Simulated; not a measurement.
Values are calculated unless marked as measured or tabulated.
Mc I, configuration [Rn] 5f14 6d10 7s2 7p3 (a chosen configuration; the ground configuration is not known). Code: a radial shooting solver on a logarithmic mesh with Libxc functionals. Model: scalar-relativistic Kohn-Sham, BLYP, spin-polarised, spherical densities, finite nucleus; open shells are filled with parallel spins first (spin-orbit coupling, left out, can overturn this in heavy ions); Fermi nuclear charge, rms radius 6.1 fm (estimated from 0.836 A^(1/3) + 0.57 fm).

Local quantities along the radius. ELF = 1/(1 + alpha^2) is the electron localisation function; alpha = (tau - tau_W)/tau_unif compares the Pauli kinetic energy density with that of the uniform gas (summed over spins). tau is taken from the large components.

```
   r/bohr * ELF (the largest magnitude, 1, reaches the edge; | marks zero)
  0.00115 |                                                      *
 0.001583 |                                                      *
 0.002198 |                                                      *
 0.003027 |                                                      *
 0.004168 |                                                     *
 0.005787 |                                                 *
 0.007969 |                                     *
  0.01097 |                    *
  0.01511 |                    *
  0.02098 |                                  *
  0.02889 |                                         *
  0.03979 |                              *
  0.05523 |                  *
  0.07606 |                                 *
   0.1047 |                                  *
   0.1454 |                  *
   0.2002 |                                   *
   0.2758 |                              *
   0.3828 |                  *
   0.5272 |                                   *
    0.726 |                        *
    1.008 |                           *
    1.388 |                             *
    1.911 |                         *
    2.653 |                           *
    3.654 |                                 *
    5.032 |                        *
    6.985 |    *
    9.619 *
```

On this mesh the ELF has minima near r = 0.013, 0.055, 0.15, 0.33, 0.85, 2.2 bohr, which separate the shells, and maxima near 0.029 (0.76), 0.089 (0.69), 0.23 (0.69), 0.53 (0.65), 1.2 (0.56), 3.7 (0.62).

Self-consistent cycle (total energy in hartree, residual of the potential): 1: -50431.50836, 2e+01; 2: -50433.99794, 1e+01; 3: -50429.52170, 2e+00; 4: -50428.32135, 2e-01; 5: -50428.31042, 2e-02; 6: -50428.31926, 3e-03; 7: -50428.31973, 5e-04; 8: -50428.31981, 3e-04; 9: -50428.31981, 1e-04; 10: -50428.31981, 1e-05; 11: -50428.31981, 2e-06; 12: -50428.31981, 3e-08; 13: -50428.31981, 2e-08.

Cost: the run behind this took 0.51 s (wall time) on one thread of Arm Neoverse N1. The host was shared with other jobs, which can slow a run.
